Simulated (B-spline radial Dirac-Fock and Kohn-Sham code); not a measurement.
**Core and valence levels of Np²³⁺**

System: Np²³⁺ in the configuration [Xe] 4f14 5d2; nuclear rms radius 5.7436 fm (A = 237).

Input file task.json (cfg lists n, l and occupation; rrms is the nuclear radius in fm):

```json
{"items": [{
  "Z": 93,
  "q": 23,
  "cfg": [[1, 0, 2], [2, 0, 2], [2, 1, 6], [3, 0, 2], [3, 1, 6], [3, 2, 10], [4, 0, 2], [4, 1, 6], [4, 2, 10], [4, 3, 14], [5, 0, 2], [5, 1, 6], [5, 2, 2]],
  "A": 237,
  "rrms": 5.7436,
  "do": ["binding"]
}]}
```

Launch: `python xray_run.py task.json out`

The computed values come from a radial finite-basis atomic code: Dirac-Fock energy differences between relaxed states, corrected for Breit and QED terms. Correlation energy is missing from these numbers. Energies are counted from the vacuum level.

All terms are in eV, carry their sign (relaxation lowers the binding energy) and add up to the binding energy; ⟨r⟩ is the mean radius of the orbital in the initial state.

```
subshell  −ε (Koopmans)  relaxation    Breit  self-energy  vacuum polarisation  binding energy  ⟨r⟩ (bohr)
      1s       120095.9      -93.34  -498.77      -356.62                90.51        119237.7       0.013
      2s        23162.4      -51.35   -62.35       -58.71                14.38         23004.4       0.056
   2p1/2        22336.8      -57.17  -102.95        -5.43                 1.75         22173.0       0.045
   2p3/2        18292.5      -50.97   -54.61        -5.40                -0.43         18181.1       0.055
      3s         6357.5      -24.81   -12.55       -13.83                 3.37          6309.6       0.145
   3p1/2         5983.2      -26.37   -21.03        -1.63                 0.45          5934.6       0.136
   3p3/2         5037.8      -23.09   -10.46        -1.44                -0.13          5002.7       0.154
   3d3/2         4449.8      -26.67    -9.30         0.87                -0.15          4414.6       0.133
   3d5/2         4260.5      -25.58    -6.19         0.39                -0.14          4228.9       0.139
      4s         2067.2       -7.28    -3.07        -3.72                 0.91          2054.1       0.313
   4p1/2         1896.4       -7.45    -5.15        -0.37                 0.12          1883.5       0.311
   4p3/2         1643.5       -5.97    -2.29        -0.32                -0.05          1634.9       0.346
   4d3/2         1370.3       -6.34    -1.75         0.26                -0.05          1362.4       0.342
   4d5/2         1323.3       -5.91    -0.99         0.14                -0.04          1316.5       0.353
   4f5/2          965.7       -6.70    -0.24         0.23                -0.04           958.9       0.338
   4f7/2          953.3       -6.47     0.11         0.19                -0.03           947.1       0.343
      5s          848.2       -0.95    -0.88        -1.04                 0.26           845.6       0.629
   5p1/2          772.7       -0.96    -1.38        -0.09                 0.03           770.3       0.645
   5p3/2          702.6       -0.73    -0.61        -0.08                -0.02           701.2       0.703
      5d          589.1       -0.58    -0.29         0.06                -0.01           588.3       0.761
```

For the deepest level, K (1s), the Breit terms make up -0.418 % of the binding energy, QED -0.223 % and orbital relaxation -0.078 %.

Spin-orbit splittings: 2p 3991.9 eV, 3p 931.9 eV, 3d 185.6 eV, 4p 248.6 eV, 4d 45.89 eV, 4f 11.79 eV, 5p 69.05 eV.

Going to the tabulated ground configuration of the next ion removes an electron from O4,5 (5d), computed at 588.3 eV. NIST lists 596 ± 4 eV as the ionisation energy of this species (theoretical), +7.69 eV from the computed value. Where a p, d or f shell is open in either ion the computed value averages over both j values and all terms, while the table refers to the lowest levels; that difference holds spin-orbit splitting (largest in heavy or highly charged ions), term energies where several electrons share open shells, and correlation, and it can reach 10 % or more.
